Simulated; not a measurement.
Reaction (redistribution): `F[SiH2]N[SiH2]Cl` + `[CH3][Ge]([CH3])([Cl])[Cl]` → `Cl[SiH2]N[SiH2]Cl` + `[CH3][Ge]([CH3])([F])[Cl]`

Program: an electronic-structure code. Geometries: PBE0-D4/def2-TZVP. ΔE: electronic, gas phase. CCSD(T)/CBS is the MP2 limit (def2-TZVPP, def2-QZVPP) plus CCSD(T) − MP2 in def2-TZVPP, frozen cores. For Ge outer-core shells are correlated without core-valence functions, which leaves a few kJ/mol of doubt a bond. Scalar relativity is left out up to krypton. One conformer a species, not always the lowest.

`F[SiH2]N[SiH2]Cl`:

```xyz
10

F     1.885    0.604    1.631
Si    1.524    0.358    0.093
N     0.133   -0.624   -0.102
Si   -1.502   -0.126   -0.259
Cl   -2.522   -0.159    1.528
H     1.238    1.677   -0.507
H     2.694   -0.328   -0.498
H     0.276   -1.618    0.020
H    -2.224   -1.052   -1.158
H    -1.502    1.268   -0.747
```

`[CH3][Ge]([CH3])([Cl])[Cl]`:

Z-matrix (Å, degrees):
```
C
Ge 1 1.934
H 1 1.089 2 109.3
H 1 1.091 2 109.7 3 119.8
H 1 1.091 2 109.7 3 -119.8
C 2 1.934 1 117.8 3 179.9
Cl 2 2.158 1 108.0 3 -57.6
Cl 2 2.158 1 108.0 3 57.4
H 6 1.091 2 109.7 1 60.0
H 6 1.089 2 109.3 1 179.8
H 6 1.091 2 109.7 1 -60.4
```

`Cl[SiH2]N[SiH2]Cl`:

```xyz
10

Cl    0.555    0.109    2.989
Si    0.485   -0.868    1.178
N     0.590    0.215   -0.148
Si   -0.696    0.792   -1.125
Cl   -0.819   -0.209   -2.920
H     1.633   -1.799    1.173
H    -0.819   -1.558    1.099
H     1.514    0.550   -0.380
H    -0.483    2.215   -1.465
H    -1.961    0.554   -0.399
```

`[CH3][Ge]([CH3])([F])[Cl]`:

Z-matrix (Å, degrees):
```
C
Ge 1 1.930
H 1 1.091 2 109.8
H 1 1.091 2 110.1 3 120.5
H 1 1.090 2 109.2 3 -119.8
C 2 1.930 1 119.4 3 -57.9
F 2 1.740 1 106.8 3 63.3
Cl 2 2.153 1 108.9 3 176.2
H 6 1.090 2 109.2 1 177.6
H 6 1.091 2 110.1 1 -62.7
H 6 1.091 2 109.8 1 57.8
```

```tsv
species	CCSD/def2-TZVPP energy (Eh)
`F[SiH2]N[SiH2]Cl`	-1195.40164
`[CH3][Ge]([CH3])([Cl])[Cl]`	-3074.81605
`Cl[SiH2]N[SiH2]Cl`	-1555.36846
`[CH3][Ge]([CH3])([F])[Cl]`	-2714.82831
```

Problem. Work out ΔE.

Solution. ΔE = (-1555.36846) + (-2714.82831) − (-1195.40164) − (-3074.81605) = 0.02092 Eh = +54.9 kJ/mol. CCSD(T)/CBS gives +53.6 kJ/mol.

Largest T1 diagnostic among the species: 0.011.

From PBE to PBE0 (25 % exact exchange), in def2-TZVPP and without D4, ΔE moves by +3.0 kJ/mol.

Wall times of runs on species here (10 to 11 atoms): PBE0-D4/def2-TZVPP single point (4 runs), 2.8 to 6 s each on 2 to 4 threads; MP2/def2-QZVPP single point (4 runs), 3.5 to 38 s each on 2 to 4 threads, plus one NVIDIA H100 GPU for one of the runs; PBE0-D4/def2-TZVP relaxation (4 runs), 10 to 33 s each on 2 to 4 threads, plus one NVIDIA H100 GPU for one of the runs; CCSD(T)/def2-TZVPP single point (4 runs), 3.7 s to 7.2 min each on 2 to 4 threads, plus one NVIDIA H100 GPU for one of the runs; PBE0-D4/def2-TZVP vibrational analysis (3 runs), 1.9 to 4.2 min each on 4 threads. They ran on various AMD EPYC and Arm Neoverse processors (where recorded). Some hosts and some GPUs were shared, and the program was a development build.
